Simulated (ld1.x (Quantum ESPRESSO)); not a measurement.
**Np (Z = 93) RRKJ: all-electron and pseudo phase curves**

```json
{
 "Element": "Np (Z = 93)",
 "Generator": "ld1.x (Quantum ESPRESSO) 7.5",
 "Type": "norm-conserving RRKJ (Kleinman–Bylander form)",
 "Functional": "PBE",
 "Relativity": "scalar-relativistic",
 "Frozen core": "[Xe] 4f14 5d10",
 "Valence charge": "15",
 "Reference configuration": "5f4 6s2 6p6 6d1 7s2 7p0",
 "Partial waves": "6s (bound): rc 1.90 bohr; 6d (bound): rc 3.55 bohr; 5f (bound): rc 1.05 bohr; 6p (bound): rc 1.75 bohr",
 "Local potential": "the p channel",
 "Core correction": "a·sin(br)/r model core, default radius (core density twice the valence density)",
 "rho0": "0.005"
}
```

Occupied shells without a wave of their own: 7s. They enter only through the test configuration that unscreens the potential, and ld1.x also counts them in the model core charge.

The phase is arctan(r·u′/u) with u = r·R(r), unwrapped; energies in Ry, scanned from -6 to 5 Ry. A pole is an energy at which the radial function vanishes at the test radius. The pseudo phase is shifted by a multiple of π to meet the all-electron one at the reference energy, and phase errors are pseudo minus all-electron; the curves can meet again beyond the range given. Levels narrower than the energy grid can be missing from the lists of poles. n/a: not evaluated, since a narrow level or a reset projector energy made the automatic matching unsafe.

Question: For each channel, where are the poles, and over which energies does the pseudopotential scatter like the atom?

Answer:

```tsv
channel	radius (bohr)	reference energy (Ry)	poles, all-electron	poles, pseudo	unbroken range about the reference energy with phases within 0.05 rad	phase error 1 Ry above the reference energy (rad)
s	3.85	-3.67	0.64	0.59, 4.63	n/a	n/a
p	3.85	-1.76	-1.73, 1.71	-1.73, 1.67	below 3.1	-0.001
d	3.85	-0.17	0.19, 3.44	0.19, 3.39	below 4.9	+0.001
f	3.85	-0.31	-0.29, 2.22	-0.29, 2.27	below 3.3	+0.012
```

ld1.x takes every shell without a wave as core, so the model core holds the 7s electrons as well and exchange and correlation see them twice. This cancels in the reference configuration, but the file is broken for other ones, and its errors say nothing about a proper core correction.

Phases in the s channel:

```json
{"E (Ry)": "-6.00", "all-electron": "1.459", "pseudo": "1.459"}
{"E (Ry)": "-5.74", "all-electron": "1.456", "pseudo": "1.456"}
{"E (Ry)": "-5.48", "all-electron": "1.453", "pseudo": "1.453"}
{"E (Ry)": "-5.22", "all-electron": "1.450", "pseudo": "1.450"}
{"E (Ry)": "-4.96", "all-electron": "1.446", "pseudo": "1.446"}
{"E (Ry)": "-4.70", "all-electron": "1.442", "pseudo": "1.442"}
{"E (Ry)": "-4.44", "all-electron": "1.437", "pseudo": "1.437"}
{"E (Ry)": "-4.18", "all-electron": "1.432", "pseudo": "1.432"}
{"E (Ry)": "-3.92", "all-electron": "1.425", "pseudo": "1.425"}
{"E (Ry)": "-3.66", "all-electron": "-1.660", "pseudo": "-1.660"}
{"E (Ry)": "-3.40", "all-electron": "-1.723", "pseudo": "-1.723"}
{"E (Ry)": "-3.14", "all-electron": "-1.732", "pseudo": "-1.732"}
{"E (Ry)": "-2.88", "all-electron": "-1.742", "pseudo": "-1.742"}
{"E (Ry)": "-2.62", "all-electron": "-1.753", "pseudo": "-1.753"}
{"E (Ry)": "-2.36", "all-electron": "-1.767", "pseudo": "-1.767"}
{"E (Ry)": "-2.10", "all-electron": "-1.784", "pseudo": "-1.784"}
{"E (Ry)": "-1.84", "all-electron": "-1.806", "pseudo": "-1.806"}
{"E (Ry)": "-1.58", "all-electron": "-1.837", "pseudo": "-1.837"}
{"E (Ry)": "-1.32", "all-electron": "-1.882", "pseudo": "-1.883"}
{"E (Ry)": "-1.06", "all-electron": "-1.958", "pseudo": "-1.960"}
{"E (Ry)": "-0.80", "all-electron": "-2.112", "pseudo": "-2.118"}
{"E (Ry)": "-0.54", "all-electron": "-2.562", "pseudo": "-2.594"}
{"E (Ry)": "-0.28", "all-electron": "-3.785", "pseudo": "-3.845"}
{"E (Ry)": "-0.02", "all-electron": "-4.391", "pseudo": "-4.415"}
{"E (Ry)": "0.24", "all-electron": "-4.584", "pseudo": "-4.598"}
{"E (Ry)": "0.50", "all-electron": "-4.678", "pseudo": "-4.690"}
{"E (Ry)": "0.76", "all-electron": "-4.739", "pseudo": "-4.751"}
{"E (Ry)": "1.02", "all-electron": "-4.788", "pseudo": "-4.802"}
{"E (Ry)": "1.28", "all-electron": "-4.835", "pseudo": "-4.853"}
{"E (Ry)": "1.54", "all-electron": "-4.889", "pseudo": "-4.916"}
{"E (Ry)": "1.80", "all-electron": "-4.963", "pseudo": "-5.012"}
{"E (Ry)": "2.06", "all-electron": "-5.089", "pseudo": "-5.203"}
{"E (Ry)": "2.32", "all-electron": "-5.378", "pseudo": "-5.760"}
{"E (Ry)": "2.58", "all-electron": "-6.251", "pseudo": "-6.937"}
{"E (Ry)": "2.84", "all-electron": "-7.191", "pseudo": "-7.437"}
{"E (Ry)": "3.10", "all-electron": "-7.505", "pseudo": "-7.611"}
{"E (Ry)": "3.36", "all-electron": "-7.635", "pseudo": "-7.696"}
{"E (Ry)": "3.62", "all-electron": "-7.705", "pseudo": "-7.748"}
{"E (Ry)": "3.88", "all-electron": "-7.750", "pseudo": "-7.785"}
{"E (Ry)": "4.14", "all-electron": "-7.782", "pseudo": "-7.813"}
{"E (Ry)": "4.40", "all-electron": "-7.807", "pseudo": "-7.836"}
{"E (Ry)": "4.66", "all-electron": "-7.828", "pseudo": "-7.856"}
{"E (Ry)": "4.92", "all-electron": "-7.846", "pseudo": "-7.876"}
```

The run behind this needed 2.8 s of wall time on one thread (processor not recorded).
